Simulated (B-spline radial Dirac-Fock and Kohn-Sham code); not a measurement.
Diagram lines of Hs⁸⁶⁺

System: Hs⁸⁶⁺ in the configuration [Ar] 3d4 (predicted ground configuration).

The run's input, task.json:

```json
{"items": [{
  "Z": 108,
  "q": 86,
  "cfg": [[1, 0, 2], [2, 0, 2], [2, 1, 6], [3, 0, 2], [3, 1, 6], [3, 2, 4]],
  "A": 269,
  "rrms": 5.9666,
  "do": ["binding"]
}]}
```

Command: `python xray_run.py task.json out`

These are calculated numbers from a radial atomic solver; the model is Dirac-Fock (average of configuration) total-energy differences with a finite nucleus, the Breit interaction including its frequency dependence, and self-energy and vacuum-polarisation corrections. A line energy is the difference of two single-hole energies; the list is a selection of electric-dipole transitions between resolved j subshells. The model has no electron correlation.

| line | energy (eV) | wavelength (Å) |
| --- | --- | --- |
| Kβ1 | 167471.7 | 0.074033 |
| Kβ3 | 165147.8 | 0.075075 |
| Kα1 | 148316.3 | 0.083594 |
| Kα2 | 139496.1 | 0.088880 |
| Lβ3 | 28966.7 | 0.42802 |
| Lβ4 | 26642.8 | 0.46536 |
| Lη | 25231.3 | 0.49139 |
| Lℓ | 16411.1 | 0.75549 |
